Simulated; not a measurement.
Reactions of `[AlH2][S][SnH3]`.

Isolated molecules relaxed with PBE0-D4/def2-TZVP; ΔE leaves out vibrations. CCSD(T)/CBS adds triple-zeta CCSD(T) − MP2 to the extrapolated MP2 energy (def2 sets, frozen cores). This one scheme is used for every species. Functionals use def2-TZVPP. Elements past krypton have def2 core potentials. For Sn outer-core shells are correlated without core-valence functions, which leaves a few kJ/mol of doubt a bond. One conformer a species, not always the lowest. Close contacts that the SMILES don't draw, and that count in the energies: H···Al 2.01 Å in `B[CH](B)[AlH2]`.

```json
{"reaction": "`[AlH2][S][SnH3]` + NH₃ → `[NH2][SnH3]` + `[AlH2][SH]`", "CCSD(T)/CBS(def2) (kcal/mol)": "19.7"}
{"reaction": "`[AlH2][S][SnH3]` + `S[SiH]1C[SiH2]1` → `[AlH2][C@H]1[SiH2][Si@@H]1S` + `[SH][SnH3]`", "CCSD(T)/CBS(def2) (kcal/mol)": "20.7"}
{"reaction": "`[AlH2][S][SnH3]` + `OCF` → `FC[O][SnH3]` + `[AlH2][SH]`", "CCSD(T)/CBS(def2) (kcal/mol)": "10.9"}
{"reaction": "`[AlH2][S][SnH3]` + `BC(B)C` → `B[CH](B)[AlH2]` + `C[S][SnH3]`", "CCSD(T)/CBS(def2) (kcal/mol)": "14.7"}
{"reaction": "`[AlH2][S][SnH3]` + `BN` → `B[NH][AlH2]` + `[SH][SnH3]`", "CCSD(T)/CBS(def2) (kcal/mol)": "?"}
```

Task: Fill in the missing values. (Best estimate.)

Result: The calculation gave: `[AlH2][S][SnH3]` + `BN` → `B[NH][AlH2]` + `[SH][SnH3]`: +12.1 kcal/mol.

Largest T1 diagnostic: 0.014, for `B[CH](B)[AlH2]`.

Wall times of runs on species here (4 to 12 atoms): PBE0-D4/def2-TZVPP single point (14 runs), 0.46 to 5.5 s each; PBE0-D4/def2-TZVP vibrational analysis (13 runs), 7.5 s to 3.3 min each. They ran on 2 to 4 threads of various AMD EPYC, Arm Neoverse and Intel Xeon processors (where recorded). Some hosts were shared with other jobs. The program was a development build.
